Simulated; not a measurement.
Species: the gadolinium ion Gd+. Configuration: [Xe] 4f7 5d0.5 6s1 5f0.5 (fractional occupations, a model configuration). All-electron calculation, scalar-relativistic Kohn-Sham, SCAN, spin-polarised, spherical densities, finite nucleus; open shells are filled with parallel spins first (spin-orbit coupling, left out, can overturn this in heavy ions); meta-GGA in the generalised Kohn-Sham scheme; Fermi nuclear charge, rms radius 5.1569 fm. Program: a radial shooting solver on a logarithmic mesh with Libxc functionals.

Local quantities along the radius. ELF = 1/(1 + alpha^2) is the electron localisation function; alpha = (tau - tau_W)/tau_unif compares the Pauli kinetic energy density with that of the uniform gas (summed over spins); 4 pi r^2 rho is in e/bohr; r v_xc is r times the local exchange-correlation potential of spin up (hartree bohr, multiplicative part alone); -r V(r) is the screened charge that the Kohn-Sham potential of spin up presents (atomic units). tau is taken from the large components.

r (bohr)	ELF	alpha	4 pi r^2 rho	r v_xc	-r V(r)
0.002154	0.999	0.02780	13.82	-0.1893	63.27
0.002548	0.999	0.02977	17.68	-0.2117	63.13
0.003014	0.999	0.03241	22.41	-0.2370	62.96
0.003565	0.999	0.03596	28.09	-0.2655	62.76
0.004217	0.998	0.04076	34.77	-0.2972	62.53
0.004989	0.998	0.04736	42.38	-0.3319	62.25
0.005901	0.997	0.05659	50.74	-0.3697	61.93
0.006981	0.995	0.06984	59.49	-0.4101	61.55
0.008258	0.992	0.08940	68.08	-0.4528	61.12
0.009769	0.986	0.1192	75.74	-0.4979	60.61
0.01165	0.972	0.1692	81.84	-0.5489	60.00
0.01378	0.942	0.2477	85.02	-0.6062	59.34
0.0163	0.875	0.3777	85.20	-0.6865	58.60
0.01928	0.742	0.5890	82.70	-0.7676	57.76
0.02281	0.552	0.9017	78.83	0.05275	55.90
0.02698	0.389	1.252	75.79	-0.8393	55.61
0.03192	0.326	1.437	76.18	-0.6825	54.13
0.03776	0.372	1.300	81.79	-0.6615	52.61
0.04466	0.507	0.9866	92.28	-0.6961	50.97
0.05284	0.657	0.7223	104.4	-1.042	49.46
0.0625	0.738	0.5957	112.6	-1.077	47.47
0.07393	0.728	0.6106	112.2	-1.165	45.37
0.08746	0.611	0.7974	102.9	-0.7391	42.62
0.1035	0.424	1.166	90.87	-1.292	40.70
0.1224	0.338	1.401	84.91	-1.083	37.85
0.1448	0.430	1.153	89.28	-0.8878	34.85
0.1713	0.625	0.7748	98.21	-1.542	32.59
0.2026	0.738	0.5953	98.94	-1.531	29.65
0.2397	0.710	0.6395	84.08	-1.542	26.80
0.2835	0.470	1.061	60.62	-1.409	23.89
0.3354	0.235	1.804	44.15	-1.145	20.88
0.3967	0.320	1.458	42.51	-1.349	18.30
0.4693	0.614	0.7922	48.43	-1.737	15.92
0.5551	0.733	0.6032	49.09	-1.783	13.38
0.6567	0.682	0.6825	40.16	-1.698	11.06
0.7768	0.499	1.001	27.58	-1.323	8.850
0.9189	0.347	1.372	18.31	-1.484	7.496
1.087	0.369	1.307	13.54	-1.240	5.984
1.286	0.527	0.9467	10.83	-1.177	4.880
1.521	0.624	0.7765	8.170	-1.033	3.929
1.799	0.574	0.8616	5.347	-1.325	3.646
2.129	0.408	1.204	3.025	-0.9423	2.879
2.538	0.227	1.845	1.530	-0.8456	2.520
3.002	0.248	1.741	0.8505	-0.9967	2.500
3.552	0.385	1.263	0.5126	-0.5393	1.921
4.201	0.380	1.276	0.2946	-1.188	2.483
4.97	0.069	3.684	0.1481	-0.4259	1.656
5.879	0.007	11.93	0.07737	-0.4389	1.616
6.955	0.004	15.26	0.05977	-0.4870	1.616
8.227	0.007	11.99	0.06059	-0.4591	1.544
9.732	0.009	10.44	0.05867	-0.4772	1.526
11.51	0.008	10.81	0.04645	-0.5133	1.536
13.62	0.005	13.93	0.02680	-0.4632	1.471
16.11	0.002	23.45	0.01038	-0.3560	1.358
19.06	0.000	53.60	0.002538	-0.2230	1.223
22.54	0.000	171.2	0.0003760	-0.1097	1.110

On this mesh the ELF has minima near r = 0.032, 0.12, 0.34, 0.92, 2.5 bohr, which separate the shells, and maxima near 0.063 (0.74), 0.20 (0.74), 0.56 (0.73), 1.5 (0.62), 3.6 (0.39).

Run time: the run behind this took 0.29 s of wall time on one thread of Arm Neoverse V2. The host was shared, so the time is rough.
